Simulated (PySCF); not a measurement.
Cyclo-(Me2GeO)2, C4H12Ge2O2.
Z-matrix (Å and degrees, PBE0-D3(BJ)/def2-SVP geometry), rows numbered from 1:
```
Ge
C   1  1.9375
C   1  1.9374  2  114.51
O   1  1.8128  2  112.79  3   131.20
Ge  4  1.8122  1   92.10  2   114.38
C   5  1.9376  4  112.81  1  -114.52
C   5  1.9377  4  113.01  1   113.58
O   5  1.8122  4   87.91  1    -0.30
H   2  1.0983  1  109.77  3   178.70
H   2  1.1001  1  110.12  3   -61.19
H   2  1.1000  1  110.20  3    58.56
H   3  1.1001  1  110.07  2    63.23
H   3  1.0984  1  110.01  2  -176.56
H   3  1.1002  1  110.15  2   -56.44
H   6  1.1000  5  110.22  4   165.43
H   6  1.0985  5  109.76  4    45.27
H   6  1.1001  5  110.14  4   -74.73
H   7  1.1001  5  110.05  4  -164.65
H   7  1.1000  5  110.24  4    75.56
H   7  1.0984  5  109.85  4   -44.64
```

Computed with PBE0-D3(BJ)/def2-SVP geometry optimisation, gas phase (PySCF 2.14.0).

Take the most abundant isotopes and a rigid rotor. The values belong to one conformer.

(1) Give the principal moments of inertia and the rotational constants in MHz.

(2) What kind of rotor is it?

(3) What does the inertial defect say?

(4) Give the other two planar moments, Paa and Pbb, and the rms extents of the mass along the axes.

(5) Give the coordinates in the principal-axis frame, origin at the centre of mass.

(6) List the rotational levels J(Ka,Kc) to J = 5 (MHz).

Results:

(1) Ia = 232.20, Ib = 658.24, Ic = 776.34 u·Å²; 505379 MHz·u·Å²/I gives A = 2176, B = 767.8, C = 651.0 MHz.

(2) An asymmetric top: κ = (2 × 767.8 − 2176 − 651.0)/(2176 − 651.0) = -0.85.

(3) Not planar: Δ = Ic − Ia − Ib = -114.09 u·Å². For a rigid frame Δ = −2 Σ m c², so Σ m c² = 57.05 u·Å² lies off the ab plane: 6.43 from hydrogen and 50.61 from heavier atoms. The atom farthest from that plane is 1.26 Å away.

(4) Paa = Σ m a² = (Ib + Ic − Ia)/2 = 601.19 and Pbb = Σ m b² = (Ia + Ic − Ib)/2 = 175.15 u·Å². With the mass M = 239.93 u, the rms extents √(P/M) along a, b and c are 1.58, 0.85, 0.49 Å.

(5) The sense of each axis is arbitrary; atoms in the order of the calculation.
```
atom  mass (u)   a (Å)   b (Å)   c (Å)
 Ge1    73.921  -1.305   0.000   0.000
  C2    12.000  -2.357  -1.627  -0.003
  C3    12.000  -2.349   1.632   0.003
  O4    15.995   0.000  -0.011   1.258
 Ge5    73.921   1.305   0.000   0.000
  C6    12.000   2.360  -1.625  -0.002
  C7    12.000   2.345   1.634   0.001
  O8    15.995   0.000   0.001  -1.258
  H9     1.008  -1.691  -2.500  -0.028
 H10     1.008  -2.981  -1.677   0.901
 H11     1.008  -3.015  -1.652  -0.884
 H12     1.008  -2.945   1.697   0.926
 H13     1.008  -1.684   2.503  -0.057
 H14     1.008  -3.034   1.645  -0.858
 H15     1.008   2.955  -1.692  -0.925
 H16     1.008   1.697  -2.499   0.062
 H17     1.008   3.046  -1.632   0.859
 H18     1.008   2.926   1.713  -0.930
 H19     1.008   3.043   1.641   0.852
 H20     1.008   1.676   2.502   0.080
```

(6) Above 0(0,0):
J = 1: 1(0,1) 1419, 1(1,1) 2827, 1(1,0) 2944
J = 2: 2(0,2) 4249, 2(1,2) 5548, 2(1,1) 5899, 2(2,1) 10125, 2(2,0) 10132
J = 3: 3(0,3) 8478, 3(1,3) 9625, 3(1,2) 10326, 3(2,2) 14381, 3(2,1) 14416, 3(3,1) 21721, 3(3,0) 21721
J = 4: 4(0,4) 14085, 4(1,4) 15053, 4(1,3) 16219, 4(2,3) 20050, 4(2,2) 20153, 4(3,2) 27409, 4(3,1) 27411, 4(4,1) 37667, 4(4,0) 37667
J = 5: 5(0,5) 21046, 5(1,5) 21827, 5(1,4) 23572, 5(2,4) 27129, 5(2,3) 27364, 5(3,3) 34524, 5(3,2) 34531, 5(4,2) 44776, 5(4,1) 44776, 5(5,1) 57965, 5(5,0) 57965
The levels of one J sum to (2J + 1)J(J + 1)(A + B + C)/3.

The dipole components are |μa| = 0.01 D, |μb| = 0.02 D, |μc| = 0.00 D.

No frequency check. No vibrational averaging or centrifugal distortion is included, and the geometry carries the error of its method. A rigid rotor knows nothing of internal rotation, which can split or shift real lines.

On 2 threads, INTEL XEON PLATINUM 8581C at 2.10 GHz (x86_64), no GPU, shared host, this took 1.9 min wall, 4.7 min CPU and 1.2 GiB of memory at its peak. These figures are those of the optimisation.

Hardware: 2 threads of Intel Xeon Platinum 8581C. The machine was shared with other jobs.
